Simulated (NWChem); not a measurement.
|  | SMILES | formula | geometry optimised at |
|---|---|---|---|
| A | C(/Cl)=C(\Br)F | C2HBrClF | PBE-D3(BJ)/def2-SVP |
| B | F[Si@@H]1COC=N1 | C2H4FNOSi | PBE0/def2-SVP |
| C | [W](=[S])(=[S])([Cl])[OH] | WHS2OCl | PBE0/def2-SVP |
| D | Sc1ccco1 | C4H4OS | B3LYP/6-31G* (spherical d) |

Rank by dipole moment, lowest first, as NWChem gives it at MN15-L/def2-SVP; def2 core potentials past Kr. Flexible species stand in one conformer each, which need not be the lowest.

A (1.36 D), D (1.61 D), B (2.31 D), C (2.94 D)
